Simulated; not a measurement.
## Reading a saddle point

A first-order saddle point of C2H9BO, closed shell, PBE0-D4/def2-TZVP, with one imaginary mode of 1287i cm⁻¹:

```xyz
13
angstrom
B -0.1285 -0.0232 -0.1955
H -0.8263 0.5098 -1.2382
C 1.0298 0.9843 0.1899
C -1.1657 -0.5379 0.8754
H -0.3308 -0.3328 -1.5636
O 0.3902 -1.2379 -1.1057
H 0.6345 1.8932 0.6517
H 1.6895 0.5175 0.9310
H 1.6517 1.2983 -0.6551
H -1.7148 0.2877 1.3374
H -0.6320 -1.0580 1.6789
H -1.8971 -1.2376 0.4636
H 1.2994 -1.0635 -1.3698
```

Basis: def2-TZVPP and def2-QZVPP; cores frozen in the correlated methods. Extrapolation: Hartree–Fock as exp(−7.88 √X), correlation as X^−2.97.

(1) Which contacts change along the imaginary mode, and what lies on either side? (A judgement: the text doesn't fix the answer.)

(2) Which side is lower, and how far does the saddle lie above each? (To be estimated.)

T1 diagnostic: at most 0.012.

Answers

(1) By the calculation: The step is C₂H₇B ([CH3][BH][CH3]) + H₂O → C₂H₇BO ([CH3][B]([CH3])[OH]) + H₂, with the molecules in contact on both sides. Shortening one way: B1–O6, H2–H5; lengthening the same way: B1–H2, H5–O6.
| pair | one side (Å) | saddle (Å) | other side (Å) |
| --- | --- | --- | --- |
| B1–O6 | 1.76 | 1.60 | 1.36 |
| H2–H5 | 2.50 | 1.03 | 0.75 |
| B1–H2 | 1.21 | 1.36 | 4.30 |
| H5–O6 | 0.96 | 1.24 | 2.62 |

(2) By the calculation: The side with B1–O6, H2–H5 short is lower by 1.002 eV; the saddle lies 1.948 eV above it and 0.946 eV above the other (CCSD(T) at an estimated basis limit (MP2 extrapolated from triple and quadruple zeta, plus CCSD(T) − MP2 in triple zeta); electronic energies).

The step is the kind of ligand exchange by which a precursor binds to a hydroxyl group, or is hydrolysed, in atomic layer deposition of oxides.

Labels in which every atom is bracketed show which atoms are joined, not bond orders.

For scale, one of the runs: CCSD(T)/def2-TZVPP, 250 basis functions, launched by `dft run in.yaml --threads 4 --pin off --events-out ev --progress --plain --max-ram 9574MiB`. Hardware: 4 CPU threads of an Arm Neoverse V1, shared host. Wall time 110 s; peak host memory 5.6 GiB.
